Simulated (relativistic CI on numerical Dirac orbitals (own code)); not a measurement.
# Electric-dipole transitions in Ds XII

These numbers are calculated, not measured: Dirac-Coulomb-Breit CI, separate exchange-only KLI orbitals for each configuration, a model potential for QED, unscaled Slater integrals (own radial code, finite nucleus).

Configurations in the expansion (outside the closed core [Xe] 4f14 5d10): 5f¹³6s²6p⁶, 5f¹⁴6s²6p⁵, 5f¹³6s²6p⁵6d, 5f¹⁴6s6p⁶, 5f¹³6s²6p⁵6f, 5f¹²6s²6p⁶6d, 5f¹³6s6p⁶6d, 5f¹³6s²6p⁵7s, 5f¹²6s²6p⁶5g, 5f¹²6s²6p⁶7s. Double excitations out of closed p, d and f shells are left out; levels of such configurations are missing from the list, as are those of other unlisted configurations, and high levels can miss mixing partners.

| λ vac (Å) | Lower | Upper | A (s⁻¹) | log gf | S velocity/length |
| --- | --- | --- | --- | --- | --- |
| 142.91 | 5f¹⁴6s²6p⁵ ²P°3/2 [1] | 5f¹⁴6s6p⁶ ²S1/2 [79] | 5.56e+11 | 0.53 | 0.85 |
| 148.40 | 5f¹³6s²6p⁶ ²F°5/2 [3] | 5f¹²6s²6p⁶6d ²D3/2 [198] | 2.66e+10 | -0.45 | 0.53 |
| 149.49 | 5f¹³6s²6p⁶ ²F°7/2 [2] | 5f¹²6s²6p⁶6d ²D5/2 [173] | 2.04e+10 | -0.39 | 0.51 |
| 152.34 | 5f¹³6s²6p⁶ ²F°7/2 [2] | 5f¹²6s²6p⁶6d ²D5/2 [163] | 4.53e+10 | -0.02 | 0.56 |
| 152.73 | 5f¹³6s²6p⁶ ²F°7/2 [2] | 5f¹²6s²6p⁶6d ⁴F7/2 [161] | 1.47e+10 | -0.39 | 0.58 |
| 152.86 | 5f¹³6s²6p⁶ ²F°7/2 [2] | 5f¹²6s²6p⁶6d ²D5/2 [158] | 6.39e+10 | 0.13 | 0.53 |
| 153.13 | 5f¹³6s²6p⁶ ²F°5/2 [3] | 5f¹²6s²6p⁶6d ²D3/2 [193] | 1.40e+11 | 0.29 | 0.53 |
| 153.49 | 5f¹³6s²6p⁶ ²F°5/2 [3] | 5f¹²6s²6p⁶6d ²G7/2 [192] | 3.59e+10 | 0.01 | 0.57 |
| 153.75 | 5f¹³6s²6p⁶ ²F°7/2 [2] | 5f¹²6s²6p⁶6d ²F5/2 [153] | 2.80e+10 | -0.23 | 0.50 |
| 154.55 | 5f¹³6s²6p⁶ ²F°7/2 [2] | 5f¹²6s²6p⁶6d ²G9/2 [148] | 6.55e+10 | 0.37 | 0.54 |
| 154.65 | 5f¹³6s²6p⁶ ²F°7/2 [2] | 5f¹²6s²6p⁶6d ⁴F5/2 [147] | 4.07e+10 | -0.06 | 0.53 |
| 155.11 | 5f¹³6s²6p⁶ ²F°5/2 [3] | 5f¹²6s²6p⁶6d ²F5/2 [184] | 9.94e+10 | 0.33 | 0.53 |
| 155.56 | 5f¹³6s²6p⁶ ²F°5/2 [3] | 5f¹²6s²6p⁶6d ²F5/2 [182] | 1.41e+11 | 0.49 | 0.53 |
| 155.57 | 5f¹³6s²6p⁶ ²F°7/2 [2] | 5f¹²6s²6p⁶6d ²G9/2 [145] | 8.88e+10 | 0.51 | 0.51 |
| 155.88 | 5f¹³6s²6p⁶ ²F°5/2 [3] | 5f¹²6s²6p⁶6d ²G7/2 [181] | 1.19e+11 | 0.54 | 0.53 |
| 155.96 | 5f¹³6s²6p⁶ ²F°7/2 [2] | 5f¹²6s²6p⁶6d ²F7/2 [143] | 2.31e+11 | 0.83 | 0.54 |
| 156.93 | 5f¹⁴6s²6p⁵ ²P°3/2 [1] | 5f¹³6s²6p⁵6d ²D5/2 [68] | 6.78e+10 | 0.18 | 0.91 |
| 157.82 | 5f¹³6s²6p⁶ ²F°5/2 [3] | 5f¹²6s²6p⁶6d ²G7/2 [176] | 2.79e+10 | -0.08 | 0.50 |
| 159.78 | 5f¹³6s²6p⁶ ²F°7/2 [2] | 5f¹³6s²6p⁵7s ²G9/2 [130] | 1.01e+10 | -0.41 | 0.54 |
| 160.45 | 5f¹⁴6s²6p⁵ ²P°3/2 [1] | 5f¹³6s²6p⁵6d ²D3/2 [62] | 3.35e+10 | -0.29 | 0.88 |
| 161.75 | 5f¹⁴6s²6p⁵ ²P°3/2 [1] | 5f¹³6s²6p⁵6d ⁴D5/2 [60] | 1.26e+10 | -0.53 | 0.99 |
| 162.31 | 5f¹³6s²6p⁶ ²F°5/2 [3] | 5f¹²6s²6p⁶6d ²G7/2 [166] | 1.08e+10 | -0.47 | 0.55 |
| 162.49 | 5f¹³6s²6p⁶ ²F°7/2 [2] | 5f¹²6s²6p⁶6d ²G9/2 [119] | 9.34e+09 | -0.43 | 0.51 |
| 163.74 | 5f¹⁴6s²6p⁵ ²P°3/2 [1] | 5f¹³6s²6p⁵6d ²D5/2 [55] | 2.17e+10 | -0.28 | 0.94 |
| 163.78 | 5f¹⁴6s²6p⁵ ²P°3/2 [1] | 5f¹³6s²6p⁵6d ²P3/2 [54] | 1.07e+11 | 0.23 | 0.88 |
| 163.89 | 5f¹³6s²6p⁶ ²F°7/2 [2] | 5f¹²6s²6p⁶6d ²G9/2 [112] | 8.32e+09 | -0.48 | 0.57 |
| 165.31 | 5f¹⁴6s²6p⁵ ²P°3/2 [1] | 5f¹³6s²6p⁵6d ²D5/2 [49] | 4.01e+10 | -0.01 | 0.99 |
| 165.81 | 5f¹⁴6s²6p⁵ ²P°3/2 [1] | 5f¹³6s²6p⁵6d ²D5/2 [46] | 2.44e+10 | -0.22 | 0.97 |
| 168.31 | 5f¹³6s²6p⁶ ²F°7/2 [2] | 5f¹³6s²6p⁵7s ²D5/2 [97] | 6.07e+10 | 0.19 | 0.71 |
| 169.44 | 5f¹³6s²6p⁶ ²F°5/2 [3] | 5f¹³6s²6p⁵7s ²D3/2 [136] | 6.75e+10 | 0.07 | 0.72 |
| 170.07 | 5f¹³6s²6p⁶ ²F°5/2 [3] | 5f¹³6s²6p⁵7s ²G7/2 [133] | 7.76e+10 | 0.43 | 0.70 |
| 172.06 | 5f¹³6s²6p⁶ ²F°7/2 [2] | 5f¹³6s²6p⁵7s ²G9/2 [94] | 8.19e+10 | 0.56 | 0.72 |
| 172.60 | 5f¹³6s²6p⁶ ²F°5/2 [3] | 5f¹³6s²6p⁵7s ²F5/2 [126] | 6.20e+10 | 0.22 | 0.72 |
| 173.24 | 5f¹³6s²6p⁶ ²F°7/2 [2] | 5f¹³6s²6p⁵7s ²F7/2 [92] | 8.29e+10 | 0.47 | 0.71 |
| 174.04 | 5f¹³6s²6p⁶ ²F°7/2 [2] | 5f¹³6s²6p⁵7s ²F5/2 [90] | 1.75e+10 | -0.32 | 0.70 |
| 175.16 | 5f¹³6s²6p⁶ ²F°5/2 [3] | 5f¹³6s²6p⁵7s ⁴F5/2 [117] | 1.94e+10 | -0.27 | 0.67 |
| 201.60 | 5f¹³6s²6p⁶ ²F°7/2 [2] | 5f¹³6s²6p⁵6d ²H9/2 [75] | 5.83e+09 | -0.45 | 0.36 |
| 202.92 | 5f¹³6s²6p⁶ ²F°7/2 [2] | 5f¹³6s²6p⁵6d ⁴F7/2 [74] | 7.36e+09 | -0.44 | 0.34 |
| 205.76 | 5f¹³6s²6p⁶ ²F°5/2 [3] | 5f¹³6s²6p⁵6d ²F5/2 [78] | 1.29e+11 | 0.69 | 0.34 |
| 206.22 | 5f¹³6s²6p⁶ ²F°7/2 [2] | 5f¹³6s²6p⁵6d ²F7/2 [70] | 1.17e+11 | 0.77 | 0.34 |
| 207.39 | 5f¹³6s²6p⁶ ²F°7/2 [2] | 5f¹³6s²6p⁵6d ²D5/2 [68] | 1.27e+11 | 0.69 | 0.38 |
| 207.95 | 5f¹³6s²6p⁶ ²F°5/2 [3] | 5f¹³6s²6p⁵6d ²G7/2 [77] | 1.37e+11 | 0.85 | 0.36 |
| 208.17 | 5f¹³6s²6p⁶ ²F°7/2 [2] | 5f¹³6s²6p⁵6d ²G9/2 [67] | 1.31e+11 | 0.93 | 0.36 |
| 208.57 | 5f¹³6s²6p⁶ ²F°5/2 [3] | 5f¹³6s²6p⁵6d ²D3/2 [76] | 1.42e+11 | 0.57 | 0.39 |
| 286.64 | 5f¹⁴6s²6p⁵ ²P°1/2 [4] | 5f¹⁴6s6p⁶ ²S1/2 [79] | 1.88e+10 | -0.33 | 0.70 |

Terms are leading LS components. Brackets give the number of a level in order of energy, since labels repeat. The list gives strong lines, with weight on those to low levels, among the lowest 200 of 615 levels, so that lines to higher ones, which can be the strongest, are missing. Levels whose partners in the same complex of configurations lie outside the list can be far off, and so can their lines. Rates are taken at the computed energies, electric ones in the length gauge. A velocity-to-length ratio far from 1 marks an uncertain rate.

At this charge transitions that keep the count of f electrons are usually good to a few per cent. Levels and lines within the n = 5 or 6 shells can be off by up to 10 % or somewhat more, and those that change n by about 2 %, since core polarisation is missing. Levels that differ in their count of f electrons can be misplaced by several ten thousand cm⁻¹, since the correlation energy of f electrons is missing or only estimated; rates across such gaps can be off by orders of magnitude. The computed lowest level isn't the tabulated ground level, which NIST ASD gives as 5f13 2F°7/2; for such ions that label comes from theory and may be the wrong one.

(1) From the table, what is the radiative lifetime of 5f¹⁴6s6p⁶ ²S1/2?

Answers

(1) The listed rates from this level add up to about 5.75e+11 s⁻¹, 100 % of its decay; with all channels τ = 1.74e-12 s.

LS names give the leading component of a level, which can be under half, so a name can repeat, a term be missing and a line seem to break the LS rules.

The run behind this took 2.1 s of wall time on one thread of Intel Xeon Platinum 8488C (Sapphire Rapids). The host was shared with other jobs.
